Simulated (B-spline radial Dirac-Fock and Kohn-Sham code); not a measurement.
Ac 6d3/2: cross section and angular parameters

System: atomic actinium, [Rn] 6d1 7s2; threshold 4.08 eV (orbital energy of the model). Calculated with a radial B-spline solver, using Dirac-Hartree-Slater photoionisation with a Latter tail; cross sections with all multipoles, angular parameters from the dipole term and its interference with E2.

For linearly polarised light dσ/dΩ = σ/(4π) [1 + β P₂(cos θ) + (δ + γ cos²θ) sin θ cos φ], with θ from the polarisation vector and φ the angle between the beam and the projection of the electron momentum on the plane normal to the polarisation.

```
hν (eV)    σ (kb)       β       γ       δ
   59.9      68.5   1.411   0.005  -0.002
     60      68.2   1.413   0.005  -0.002
   85.3      20.9   1.773   0.013   0.007
   98.2      12.5   1.893   0.079   0.010
    117      6.37   1.957   0.231   0.004
    150      2.47   1.623   0.478  -0.029
    319     0.770  -0.581  -0.083   0.067
    355     0.759  -0.430  -0.040   0.074
    405     0.739  -0.213   0.035   0.073
    523     0.664   0.194   0.168   0.054
    582     0.620   0.343   0.202   0.043
    659     0.564   0.501   0.221   0.031
    668     0.558   0.517   0.222   0.030
    684     0.546   0.545   0.223   0.028
    800     0.470   0.712   0.211   0.015
   1150     0.301   1.014   0.107  -0.001
 1253.6     0.266   1.070   0.076  -0.002
   1430     0.218   1.147   0.032  -0.002
 1486.9     0.205   1.168   0.020  -0.001
   2000     0.123   1.297  -0.038   0.007
   2430    0.0848   1.357  -0.032   0.015
   2710         ?       ?       ?       ?
   2720    0.0676   1.385  -0.010   0.020
   3520    0.0389   1.428   0.098   0.034
   4090    0.0276   1.440   0.199   0.043
 5414.7    0.0139   1.441   0.458   0.062
   5980    0.0107   1.435   0.570   0.069
   6340   0.00921   1.430   0.640   0.074
   7140   0.00669   1.417   0.791   0.084
  15000  0.000753   1.244   1.914   0.180
```

Question: Give the values at 2710 eV.

Answer: σ = 0.0681 kb, β = 1.384, γ = -0.011, δ = 0.020.
